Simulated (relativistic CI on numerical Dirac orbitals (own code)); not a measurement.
**Lv XCVIII: q coefficients and field-shift factors**

These numbers are calculated, not measured: Dirac-Coulomb-Breit CI, KLI orbitals optimised for each configuration, derivatives by finite differences, unscaled Slater integrals, QED left out (own radial code, finite nucleus).

Configurations in the expansion (outside the closed core [Ne]): 3s²3p⁶3d, 3s²3p⁵3d², 3s3p⁶3d², 3s²3p⁶4s, 3s²3p⁶4p, 3p⁶3d³, 3p⁵3d⁴. Double excitations out of closed p, d and f shells are left out; levels of such configurations are missing from the list, as are those of other unlisted configurations, and high levels can miss mixing partners.

With x = (α/α₀)² − 1 an excitation energy changes as ω = ω₀ + qx; K = 2q/ω₀ is the relative enhancement. Terms are leading LS components, so labels can repeat. The field-shift factor is F = δν/δ⟨r²⟩ for the transition from the lowest level.

Lowest level 3s²3p⁶3d ²D3/2.

```csv
Level,ω₀ (cm⁻¹),q (cm⁻¹),F (GHz/fm²)
3s²3p⁵3d² ⁴D°3/2,3798131,539400,1440
3s²3p⁵3d² ⁴D°1/2,3881964,561000,1450
3s²3p⁵3d² ⁴F°5/2,3892170,519800,1440
3s²3p⁵3d² ²G°7/2,3892721,491600,1440
3s²3p⁵3d² ²P°3/2,4290344,586000,1480
3s²3p⁶3d ²D5/2,4948154,5.224e+06,1870
3s²3p⁵3d² ⁴D°5/2,8647036,5.737e+06,3300
3s²3p⁵3d² ⁴G°9/2,8675186,5.688e+06,3290
3s²3p⁵3d² ⁴F°7/2,8746250,5.715e+06,3300
3s²3p⁵3d² ²H°11/2,8810439,5.649e+06,3300
3s²3p⁵3d² ⁴D°3/2,8822364,5.742e+06,3310
3s²3p⁵3d² ⁴P°5/2,8833866,5.724e+06,3310
3s²3p⁵3d² ²G°7/2,8854580,5.697e+06,3310
3s²3p⁵3d² ²S°1/2,8979324,5.752e+06,3320
3s²3p⁵3d² ²G°7/2,9025577,5.719e+06,3320
3s²3p⁵3d² ⁴D°5/2,9060761,5.752e+06,3330
3s²3p⁵3d² ²G°9/2,9078891,5.698e+06,3320
3s²3p⁵3d² ⁴S°3/2,9128636,5.776e+06,3340
3s²3p⁵3d² ²D°3/2,9385774,5.789e+06,3280
3s²3p⁵3d² ²F°5/2,9446150,5.754e+06,3350
3s²3p⁵3d² ²P°1/2,9523482,5.773e+06,3330
3s²3p⁵3d² ⁴G°11/2,13597165,1.089e+07,5160
3s²3p⁵3d² ²D°5/2,13743621,1.094e+07,5180
```

At this charge energies of transitions that change n are usually good to better than 1 %, and those within a shell (Δn = 0) to a few per cent.

**Question.** Which transition from the lowest level has the largest |K|?

**Answer.** 3s²3p⁶3d ²D5/2 at 4948154 cm⁻¹, K = 2.11.
